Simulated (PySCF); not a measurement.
**Working with the constants of CmSi**

ROHF constants of CmSi, 2S+1 = 11, about 7.0 electrons in the 5f shell (Mulliken) (Cm ANO-RCC-VDZP, Si ANO-RCC-VDZP; spin-free X2C with a Gaussian nucleus (PySCF 2.14); masses 247.0703 and 27.9769 u):

```
ωe              : 241.1 cm⁻¹
ωexe            : 0.707 cm⁻¹
Be              : 0.081073 cm⁻¹
αe              : 0.000322 cm⁻¹
D (centrifugal) : 3.67e-08 cm⁻¹
```

Question: Give the vibrational terms G(v) and spacings up to v = 6.

Answer: G(v) = ωe(v+½) − ωexe(v+½)².

```tsv
v	G(v) (cm⁻¹)	G(v) − G(v−1)	Bv (cm⁻¹)
0	120.4		0.08091
1	360.1	239.7	0.08059
2	598.3	238.3	0.08027
3	835.2	236.9	0.07995
4	1070.6	235.4	0.07962
5	1304.7	234.0	0.07930
6	1537.3	232.6	0.07898
```

These are scalar-relativistic numbers at best; spin–orbit coupling would shift them, the dissociation energy most. Hartree–Fock leaves out correlation, which carries a large part of most bond energies and some tenths to 1 eV of ionisation energies. With d or f electrons several states lie close, and the lowest PBE0 determinant need not be the measured ground state.
